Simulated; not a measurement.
Reactions of CH₈BFSi₂, SMILES `B[SiH2][SiH2]CF`.

Isolated molecules relaxed with PBE0-D4/def2-TZVP; ΔE leaves out vibrations. CCSD(T)/CBS is the MP2 limit (def2-TZVPP, def2-QZVPP) plus CCSD(T) − MP2 in def2-TZVPP, frozen cores. This one scheme is used for every species. Functionals use def2-TZVPP. One conformer a species, not always the lowest. Close contacts that the SMILES don't draw, and that count in the energies: F···B 1.84 Å in `B[SiH2][SiH2]CF`; Cl···B 2.28 Å in `B[SiH2][SiH2]Cl`; Cl···B 2.25 Å in `B[SiH2][SiH](C)Cl`; S···B 2.08 Å in `B[SiH2]SC#N`.

| reaction | HF/CBS(def2) (kJ/mol) | r2SCAN-D4 (kJ/mol) | CCSD(T)/CBS(def2) (kJ/mol) |
| --- | --- | --- | --- |
| `B[SiH2][SiH2]CF` → `FC([SiH3])B[SiH3]` | -20 | -7 | -6 |
| `B[SiH2][SiH2]CF` + H₂ → `B[SiH2][SiH3]` + fluoromethane | -91 | -23 | -32 |
| `B[SiH2][SiH2]CF` + CH₃SH → `BSC` + `FC[SiH2][SiH3]` | -138 | -109 | -111 |
| `B[SiH2][SiH2]CF` + HCl → `B[SiH2][SiH2]Cl` + fluoromethane | -106 | -92 | -94 |
| `B[SiH2][SiH2]CF` + `C[SiH](N)Cl` → `N[SiH2]CF` + `B[SiH2][SiH](C)Cl` | 43 | 40 | 38 |
| `B[SiH2][SiH2]CF` → `BC([SiH3])[SiH2]F` | -326 | -274 | -293 |
| `B[SiH2][SiH2]CF` + `NC=O` → `O=CNCF` + `B[SiH2][SiH3]` | -20 | 26 | 21 |
| `B[SiH2][SiH2]CF` + `N#CSC#N` → `B[SiH2]SC#N` + `N#C[SiH2]CF` | -162 | -153 | -158 |
| `B[SiH2][SiH2]CF` + SiH₄ → `B[SiH2][SiH2][SiH3]` + fluoromethane | -44 | -17 | -20 |
| `B[SiH2][SiH2]CF` + NH₃ → `B[SiH2]N` + `FC[SiH3]` | -78 | -5 | -17 |

Largest T1 diagnostic: 0.016, for `N#CSC#N`.

Wall times of runs on species here (2 to 13 atoms): PBE0-D4/def2-TZVPP single point (24 runs), 0.05 to 5.5 s each on 2 to 4 threads; PBE0-D4/def2-TZVP vibrational analysis (20 runs), 0.15 s to 3.5 min each on 2 to 4 threads, plus one NVIDIA H100 GPU for one of the runs. They ran on various AMD EPYC, Arm Neoverse and Intel Xeon processors (where recorded). Some hosts and some GPUs were shared, and the program was a development build.
